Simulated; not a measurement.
Reactions of `CC(F)[SiH3]`.

Calculated with an electronic-structure code (gas phase, PBE0-D4/def2-TZVP geometries, no zero-point term in ΔE). CBS: MP2 limit from def2 TZ/QZ plus the TZ coupled-cluster correction, frozen cores. This one scheme is used for every species. DFT in def2-TZVPP. def2 core potentials past Kr. For As, Ga, Ge, Sn outer-core shells are correlated without core-valence functions, which leaves a few kJ/mol of doubt a bond. Scalar relativity is left out up to krypton. Each species was taken in one conformer, which may not be the lowest.

```tsv
reaction	MP2/CBS(def2) (kJ/mol)	ωB97X-V (kJ/mol)
`CC(F)[SiH3]` + `O[Si](O)(Cl)Cl` → `CO[Si](O)(Cl)Cl` + `FC[SiH3]`	70	60
`CC(F)[SiH3]` + `COB(O)F` → `COB(F)OC` + `FC[SiH3]`	74	63
`CC(F)[SiH3]` + `[SnH4]` → `C[CH]([SiH3])[SnH3]` + H–F	-108	-58
`CC(F)[SiH3]` + `[NH2][GaH][OH]` → `CC(F)[O][GaH][NH2]` + SiH₄	10	-4
`CC(F)[SiH3]` + `[GeH3][SiH2][GeH2][GeH3]` → `[SiH3][GeH2][GeH2][SiH2][GeH3]` + `CCF`	-53	-48
`CC(F)[SiH3]` + `N[AsH2]` → `[SiH3]N[AsH2]` + `CCF`	-86	-78
```

**Question.** Give the CCSD(T)/CBS values in the same order. (Best estimate.)

**Answer.** The calculation gave: 65, 69, -89, 5, -52, -81 kJ/mol.

Largest T1 diagnostic: 0.014, for `[NH2][GaH][OH]`.

Wall times of runs on species here: PBE0-D4/def2-TZVP vibrational analysis (14 runs), 1.2 s to 5.2 min each. They ran on 2 to 4 threads of various AMD EPYC, Arm Neoverse and Intel Xeon processors (where recorded), plus one NVIDIA H100 GPU for 2 of the runs. Some shared hosts and GPUs; development build.
